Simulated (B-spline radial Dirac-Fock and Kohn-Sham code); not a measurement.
## Scattering functions of Fm⁷⁺

System: the Fm⁷⁺ ion in the configuration [Rn] 5f7.

Input file task.json (cfg lists n, l and occupation; rrms is the nuclear radius in fm):

```json
{"items": [{
  "Z": 100,
  "q": 7,
  "cfg": [[1, 0, 2], [2, 0, 2], [2, 1, 6], [3, 0, 2], [3, 1, 6], [3, 2, 10], [4, 0, 2], [4, 1, 6], [4, 2, 10], [4, 3, 14], [5, 0, 2], [5, 1, 6], [5, 2, 10], [5, 3, 7], [6, 0, 2], [6, 1, 6]],
  "A": 257,
  "rrms": 5.8852,
  "do": ["scatter"],
  "s": [0.0, 0.05, 0.1, 0.15, 0.2, 0.25, 0.3, 0.35, 0.4, 0.45, 0.5, 0.6, 0.7, 0.8, 0.9, 1.0, 1.1, 1.2, 1.4, 1.6, 1.8, 2.0, 2.5, 3.0, 3.5, 4.0, 5.0, 6.0],
  "pz": [0, 0.1, 0.14, 0.2, 0.28, 0.4, 0.56, 0.79, 1.1, 1.6, 2.2, 3.2, 4.5, 6.3, 8.9, 13.0, 18.0, 25.0, 35.0, 50.0, 71.0],
  "hv_scatter": [1000, 5000, 10000, 20000, 30000, 50000, 200000, 1000000]
}]}
```

Command: `python xray_run.py task.json out`

Calculated with an atomic code on a B-spline grid, using relativistic Hartree-Fock (Dirac-Fock) wave functions, averaged over the configuration. f₀ is the Fourier transform of the spherical electron density, S the Waller-Hartree incoherent function, and s = sin θ/λ. The electron scattering factor follows from the Mott-Bethe formula f_e = 0.023934 Å⁻¹·(Z − f₀)/s².

```
s (Å⁻¹)      f₀       S  f_e (Å)
      0  93.000   0.000        –
   0.05  92.334   0.651   73.390
    0.1  90.414   2.421   22.943
   0.15  87.453   4.881   13.347
    0.2  83.751   7.596    9.723
   0.25  79.632  10.305    7.800
    0.3  75.385  12.921    6.546
   0.35  71.235  15.440    5.620
    0.4  67.322  17.858    4.888
   0.45  63.717  20.154    4.288
    0.5  60.436  22.310    3.788
    0.6  54.753  26.230    3.008
    0.7  50.007  29.800    2.442
    0.8  45.949  33.153    2.021
    0.9  42.419  36.304    1.701
      1  39.318  39.248    1.452
    1.1  36.569  41.993    1.255
    1.2  34.107  44.534    1.095
    1.4  29.825  48.956    0.857
    1.6  26.169  52.550    0.690
    1.8  23.026  55.558    0.569
      2  20.389  58.218    0.476
    2.5  15.891  64.042    0.322
      3  13.454  68.953    0.230
    3.5  11.781  72.877    0.172
      4  10.253  75.874    0.134
      5   7.578  80.035    0.088
      6   5.884  82.884    0.063
```

f₀ starts at the number of electrons, 93, and has fallen to half at s ≈ 0.79 Å⁻¹. The sum of ⟨r²⟩ over the electrons is 36.50 bohr². For an ion f_e diverges as s goes to zero, because of the net charge.
